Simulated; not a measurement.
A made-up structure of CH₃BSSi, singlet:

B1  (-2.088, 0.253, -1.133)
C2  (-0.921, 0.158, -0.183)
Si3  (0.499, 0.051, 1.032)
S4  (2.732, -0.471, 0.523)
H5  (-3.107, 0.336, -1.961)
H6  (0.448, 0.301, 2.667)
H7  (2.436, -0.627, -0.946)
(Å)

It is relaxed with PBE-D4/def2-SVP and then PBE0-D4/def2-TZVP. Atoms count as bonded within 1.22 times the sum of their covalent radii (H–H: 0.88 Å). The end point is not checked to be a true minimum.

(1) Does its bonding change? (Judge from chemistry; the calculation decides.)

## Answers

(1) By the calculation: No: no bond forms or breaks.

Where it ends: The first stage lowers the energy by 1.71 eV in 6 steps. It ends as CH₃BSSi ([BH][C][SiH][SH]):
B1  (-1.864, 0.226, -1.011)
C2  (-0.824, 0.142, -0.161)
Si3  (0.446, 0.046, 0.921)
S4  (2.439, -0.421, 0.467)
H5  (-2.773, 0.299, -1.752)
H6  (0.401, 0.269, 2.382)
H7  (2.175, -0.560, -0.845)
(Å)

Labels in which every atom is bracketed show which atoms are joined, not bond orders.

For scale, one of the runs: PBE0-D4/def2-TZVP relaxation, 154 basis functions, launched by `dft run in.yaml --threads 2 --pin off --events-out ev --progress --plain --max-ram 4352MiB`. The run took about 20 s on 2 CPU threads of an Arm Neoverse V1 (shared host).
